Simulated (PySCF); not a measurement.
# Computed properties of In(F)(OH)2(NH3) (FH₅InNO₂), SMILES N.[In]([OH])([OH])[F] (of its parts, which are bonded in the computed structure), neutral, multiplicity 1

In(F)(OH)2(NH3) (FH5InNO2), SMILES N.[OH][In]([OH])[F] (of its parts, which are bonded in the computed structure), neutral, multiplicity 1. Coordinates come from a r2SCAN-D4/def2-SVP optimisation. The structure was generated by enumeration; whether it is a known compound was not checked. The def2 effective core potentials stand for the cores of In; spin–orbit coupling is left out. One conformer was computed; it need not be the lowest. All values are computed for the isolated molecule unless a solvent is named; none is compared with measurement here.

**Structure.** All 24 harmonic modes at r2SCAN-D4/def2-SVP (PySCF) are real, so it is a minimum.

**Vibrations.** The strongest infrared lines (harmonic, unscaled, degenerate partners summed) lie at 1124 cm⁻¹ (182 km/mol, H 82 %, N 18 %), 608 cm⁻¹ (119 km/mol, O 75 %, In 19 %), 592 cm⁻¹ (102 km/mol, F 37 %, O 27 %, H 17 %, In 16 %). The softest mode is at 34 cm⁻¹ and the zero-point energy is 40.9 kcal/mol.

**Electronic structure.** r2SCAN/def2-TZVP (PySCF) places the frontier levels at -6.75 and -1.82 eV, a gap of 4.93 eV, and gives a dipole moment of 3.63 D and a mean polarisability of 50.8 bohr³. PBE/def2-TZVP (PySCF) at the same geometry gives -6.38 and -2.13 eV, so its gap is 0.68 eV narrower. An orbital gap is neither the optical nor the fundamental gap.

**Excitations.** TDA-PBE0/def2-SVPD (PySCF) has S1 at 5.34 eV (232 nm, f = 0.032, weak); the most intense of the 10 singlets computed lies at 6.31 eV (f = 0.15). T1 (TDA) is at 4.86 eV, 0.48 eV under S1. TDA-PBE/def2-SVPD (PySCF) puts S1 at 4.42 eV. No vertical singlet excitation falls in the visible range (under 3.1 eV).
